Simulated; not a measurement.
Reactions of FH₇O₃Si₃ (`O[Si](F)(O[SiH3])O[SiH3]`).

Isolated molecules relaxed with PBE0-D4/def2-TZVP; ΔE leaves out vibrations. CCSD(T)/CBS adds triple-zeta CCSD(T) − MP2 to the extrapolated MP2 energy (def2 sets, frozen cores). This one scheme is used for every species, atoms too. DFT in def2-TZVPP. Open shells (•) are unrestricted, without spin–orbit coupling. Spin–orbit coupling would lower the free atoms: a little for F, O, Si. Bonds to Br, Ga, Ge are less sure, by a few kJ/mol each and by 10 to 20 or more in all where they break to atoms, as the def2 sets lack core-valence functions. Scalar relativity is left out up to krypton. One conformer a species, not always the lowest.

```
                                                                                              reaction  PBE0-D4 (kJ/mol)  HF/CBS(def2) (kJ/mol)
                                  `O[Si](F)(O[SiH3])O[SiH3]` + HBr → `O[Si](F)(Br)O[SiH3]` + `O[SiH3]`                37                     65
                                                 `O[Si](F)(O[SiH3])O[SiH3]` → F• + 7 H• + 3 O• + 3 Si•              5277                   4037
           `O[Si](F)(O[SiH3])O[SiH3]` + `CO[Si](O)(O)O` → `CO[Si](O)(O)O[SiH3]` + `O[Si](O)(F)O[SiH3]`                -8                     -8
                                   `O[Si](F)(O[SiH3])O[SiH3]` + H₂O → `O[Si](O)(F)O[SiH3]` + `O[SiH3]`                18                     23
                                              `O[Si](F)(O[SiH3])O[SiH3]` → `OF` + `[SiH3]O[Si]O[SiH3]`               834                    903
                                  `O[Si](F)(O[SiH3])O[SiH3]` + HCl → `F[Si](Cl)(O[SiH3])O[SiH3]` + H₂O                 8                     26
`O[Si](F)(O[SiH3])O[SiH3]` + `[OH][GeH2][O][SiH3]` → `[SiH3][O][GeH2][O][SiH3]` + `O[Si](O)(F)O[SiH3]`                 3                      6
  `O[Si](F)(O[SiH3])O[SiH3]` + `[OH][Ga]([Br])[Br]` → `[SiH3][O][Ga]([Br])[Br]` + `O[Si](O)(F)O[SiH3]`                 6                      6
                                          `O[Si](F)(O[SiH3])O[SiH3]` → `O[Si](O)(F)O[SiH3]` + `[SiH2]`               342                    344
                               `O[Si](F)(O[SiH3])O[SiH3]` + `FCS` → `FCS[SiH3]` + `O[Si](O)(F)O[SiH3]`                41                     76
```

Task: Give the CCSD(T)/CBS values in the same order. (Best estimate.)

Result: The calculation gave: 44, 5419, -8, 22, 856, 12, 3, 5, 340, 51 kJ/mol.

Largest T1 diagnostic: 0.014, for `[SiH2]`.

Wall times of runs on species here (2 to 15 atoms): PBE0-D4/def2-TZVPP single point (19 runs), 0.2 to 12 s each on 2 to 8 threads, plus one NVIDIA H100 GPU for 4 of the runs; CCSD(T)/def2-TZVPP single point (19 runs), 0.25 s to 6.6 min each on 2 to 8 threads, plus one NVIDIA H100 GPU for 5 of the runs; PBE0-D4/def2-TZVP relaxation (19 runs), 0.65 s to 6.1 min each on 2 to 8 threads, plus one NVIDIA H100 GPU for 5 of the runs; PBE0-D4/def2-TZVP vibrational analysis (14 runs), 0.8 s to 3.5 min each on 2 to 8 threads, plus one NVIDIA H100 GPU for one of the runs. They ran on various AMD EPYC, Arm Neoverse and Intel Xeon processors (where recorded). Some hosts and some GPUs were shared, so the times are rough. The program was a development build.
